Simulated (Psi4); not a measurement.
NO (SMILES [N]=O), doublet, geometry from GFN2-xTB.

The Psi4 input:
```
memory 2 GB

molecule {
0 2
  N    -0.00000000   -0.00000000   -0.61623737
  O     0.00000000    0.00000000    0.53920770
}

set basis aug-cc-pvdz
set reference uks

energy('pbe')
print_variables()
```

What does this run give for the total energy, nuclear repulsion energy, number of basis functions, <S^2>, dipole moment?


```json
{
  "total_energy": "-129.7837 Eh",
  "nuclear_repulsion_energy": "25.6472 Eh",
  "number_of_basis_functions": "46",
  "<S^2>": "0.752",
  "dipole_moment": "0.23 D"
}
```

These values belong to the state on which the SCF converged, which isn't shown to be the lowest.
